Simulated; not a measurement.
Results of a calculation; reference values are marked as such.
Problem. Hs+, configuration [Rn] 5f14 6d5.5 7s1.5 (fractional occupations, a model configuration). Code: a radial shooting solver on a logarithmic mesh with Libxc functionals. Model: Dirac Kohn-Sham, PBEsol, spin-unpolarised, spherical densities, finite nucleus; open shells are shared between the two j in proportion to 2j + 1; Fermi nuclear charge, rms radius 5.97 fm (estimated from 0.836 A^(1/3) + 0.57 fm). Some entries of the table are withheld. Estimate them.

orbital  occ.  eigenvalue (hartree)  r(max) (bohr)
1s1/2       2             -6373.408       0.005813
2s1/2       2             -1272.301        0.03716
2p1/2       2             -1237.545        0.02482
2p3/2       4             -913.1468        0.03612
3s1/2       2             -337.3328         0.1064
3p1/2       2             -320.5107        0.09711
3p3/2       4             -242.7486         0.1191
3d3/2       4                   (1)        0.09031
3d5/2       6                   (2)        0.09580
4s1/2       2             -94.31302         0.2356
4p1/2       2             -86.19195         0.2300
4p3/2       4             -64.36937         0.2706
4d3/2       4             -51.66217         0.2567
4d5/2       6             -48.00248         0.2674
4f5/2       6                   (3)         0.2198
4f7/2       8                   (4)         0.2244
5s1/2       2             -23.60318         0.4721
5p1/2       2             -20.05675         0.4777
5p3/2       4             -13.99720         0.5557
5d3/2       4              -8.82082         0.5785
5d5/2       6              -7.94645         0.6014
6s1/2       2              -4.14857            (5)
6p1/2       2              -2.95538          1.013
5f5/2       6              -1.97954         0.6646
6p3/2       4              -1.83204          1.216
5f7/2       8              -1.81440         0.6783
7s1/2     1.5              -0.56608          2.296
6d3/2     2.2                   (6)            (7)
6d5/2     3.3                   (8)            (9)

Solution. 
(1) 3d3/2 eigenvalue (hartree): -216.3075
(2) 3d5/2 eigenvalue (hartree): -202.4087
(3) 4f5/2 eigenvalue (hartree): -31.28167
(4) 4f7/2 eigenvalue (hartree): -30.22202
(5) 6s1/2 r(max) (bohr): 0.9560
(6) 6d3/2 eigenvalue (hartree): -0.54929
(7) 6d3/2 r(max) (bohr): 1.528
(8) 6d5/2 eigenvalue (hartree): -0.47222
(9) 6d5/2 r(max) (bohr): 1.626

The calculation behind this took 0.28 s on one thread (processor not recorded).
